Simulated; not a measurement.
Values are calculated unless marked as measured or tabulated.
All-electron atom: Pa71+ in [Ar] 3d2 (the NIST ground configuration).

Level of theory: scalar-relativistic Kohn-Sham, PBE, spin-polarised, spherical densities, finite nucleus; open shells are filled with parallel spins first (spin-orbit coupling, left out, can overturn this in heavy ions); Fermi nuclear charge, rms radius 5.6995 fm (a radial shooting solver on a logarithmic mesh with Libxc functionals).

Energy parts (eV):
part                       energy
total                  -581953.42
kinetic                 703594.32
electron-nucleus      -1339032.82
Hartree                  60225.91
exchange-correlation     -6740.84

Orbitals (lengths in bohr, moments of r in powers of bohr; r(max) is where P^2 peaks):
orbital  occ.  eigenvalue (eV)      <r>      <r^2>    r(max)
1s up       1        -118688.9  0.01388  0.0002700  0.008290
1s down     1        -118688.7  0.01388  0.0002700  0.008290
2s up       1        -26684.32  0.05792   0.003987   0.04899
2s down     1        -26670.61  0.05789   0.003984   0.04898
2p up       3        -23220.59  0.05368   0.003525   0.04168
2p down     3        -23208.96  0.05365   0.003521   0.04166
3s up       1        -10318.04   0.1430    0.02336    0.1347
3s down     1        -10300.82   0.1431    0.02340    0.1348
3p up       3        -9326.181   0.1445    0.02418    0.1357
3p down     3        -9309.338   0.1446    0.02422    0.1358
3d up       2        -8591.044   0.1291    0.01925    0.1090
3d down     0        -8569.452   0.1293    0.01930    0.1091

The highest occupied level is 3d up at -8591.0 eV. Summed over all electrons, <r^2> = 0.2601 bohr^2, which gives a Langevin (diamagnetic) susceptibility term of -0.206 x 10^-6 cm^3/mol. The electron density at the nucleus is 6.266e+06 e/bohr^3 (large components only). For comparison, the ionisation energy in NIST's Atomic Spectra Database is 8780 eV (theoretical). In exact Kohn-Sham theory the highest level is minus the ionisation energy, but local and semilocal functionals leave it too shallow, through self-interaction and a potential that decays too fast; potentials with the right tail come closer. Spin moment in Bohr magnetons: 2.

The run behind this took 0.11 s of wall time on one thread (processor not recorded).
